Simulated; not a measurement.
Relaxation path of [stibine]+ (intended: bonds Sb1–H2, Sb1–H3, Sb1–H4) (every atom displaced at random, sigma 0.40 A). Level of theory: r2SCAN/def2-TZVP with def2 ECPs, unrestricted.

```xyz
4

Sb    -0.4585    -0.2705     0.8857
H     -1.0417    -0.8053    -0.1649
H     -0.2935     1.3694    -0.0574
H      1.7937    -0.2936    -0.6635
```
Charge +1, spin multiplicity 2.

Energy above the end point at the optimiser's evaluations (trial steps that it rejected included):

```
evaluation | kcal/mol
        1 | ############################## 100.43
        2 | ############### 49.88
        3 | ############ 38.55
        4 | ####### 22.64
        5 | ## 5.44
        6 |  0.92
        7 |  0.02
        8 |  0.00
```

Distances along the way (Å):

| evaluation | Sb1–H4 | Sb1–H2 | Sb1–H3 |
|---|---|---|---|
| 1 | 2.73 | 1.32 | 1.90 |
| 2 | 2.61 | 1.59 | 1.66 |
| 3 | 2.29 | 1.72 | 1.70 |
| 5 | 1.70 | 1.70 | 1.69 |
| 6 | 1.67 | 1.74 | 1.71 |
| 8 | 1.68 | 1.68 | 1.68 |

Outcome: the intended bonds are there; minimum (C3v). Spin–orbit coupling is left out, which matters for heavy atoms. <S²> = 0.75.
